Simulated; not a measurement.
Isoelectronic series with 80 electrons, each ion in its NIST ground configuration. All-electron calculation, scalar-relativistic Kohn-Sham, LDA (Slater exchange, Perdew-Wang correlation), spin-polarised, spherical densities, finite nucleus; Fermi nuclear charge, rms radius of each element as measured or else 0.836 A^(1/3) + 0.57 fm. Program: a radial shooting solver on a logarithmic mesh with Libxc functionals. Total energies (hartree) and orbital eigenvalues (hartree):

ion	configuration	E (hartree)	6s	5d	5p	4f
Hg	[Hg]	-19607.2572	-0.26175	-0.37023	-2.45370	-3.54042
At5+	[Hg]	-22842.7572	-2.55241	-3.45192	-6.31084	-9.19810
Th10+	[Hg]	-26397.1789	-5.94934	-7.95161	-11.66828	-16.89084
Am15+	[Hg]	-30290.4061	-10.32844	-13.64799	-18.30276	-26.34614
Fm20+	[Hg]	-34547.8863	-15.67831	-20.47197	-26.15964	-37.46832

Time and hardware: 5 timed runs behind this took 0.35 to 0.38 s of wall time each (median 0.37 s), on one thread (processor not recorded).
